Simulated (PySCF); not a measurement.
# Hg(NC)2 at several levels of theory

Computed with PySCF 2.14.0 (density fitting, no spin-orbit coupling) at the geometry relaxed with B3LYP:

```xyz
5
Hg(NC)2 (singlet)
Hg    0.0000    0.0000    0.0000
N     0.0000    0.0000    1.9709
C     0.0000    0.0000    3.1519
N     0.0000    0.0000   -1.9709
C     0.0000    0.0000   -3.1519
```

```
    level                                              basis    state  HOMO (eV)  gap (eV)  charge on Hg1 (e)  dipole about the centre of mass (D)  largest force component (eV/Å)
    B3LYP     Hg def2-SVP with ECP60, N def2-SVP, C def2-SVP  singlet      -8.47      6.49               0.73                                 0.00                            0.01
       HF                                           the same  singlet     -12.67     14.06               1.06                                 0.00                            2.86
CAM-B3LYP                                           the same  singlet     -10.22      9.57               0.75                                 0.00                            0.68
    TPSSh                                           the same  singlet      -8.00      5.84               0.76                                 0.00                            0.54
    B3LYP  Hg def2-TZVP with ECP60, N def2-TZVP, C def2-TZVP  singlet      -8.76      6.65               0.81                                 0.00                            0.95
    B3LYP          Hg x2c-SVPall, N x2c-SVPall, C x2c-SVPall  singlet      -8.55      6.40               0.66                                 0.00                            0.08
```

Charges are Mulliken's, which hang on the basis. The relaxation used the grid (50, 194), these runs (75, 302) or, all-electron (x2c bases, spin-free X2C Hamiltonian), (99, 590).

Problem. What does TPSS with Hg def2-SVP with ECP60, N def2-SVP, C def2-SVP give here?

Solution. state singlet, HOMO (eV) -7.40, gap (eV) 4.84, charge on Hg1 (e) 0.71, dipole about the centre of mass (D) 0.00, largest force component (eV/Å) 0.98. Time: 3.3 s on 2 threads of Arm Neoverse V2 (shared host), from an already converged density.

In the first row's basis the gap widens with exact exchange: 4.8 eV for TPSS (none); 5.8 to 6.5 eV for TPSSh, B3LYP (a fixed share); 9.6 to 14.1 eV for CAM-B3LYP, Hartree–Fock (rising or full at long range).
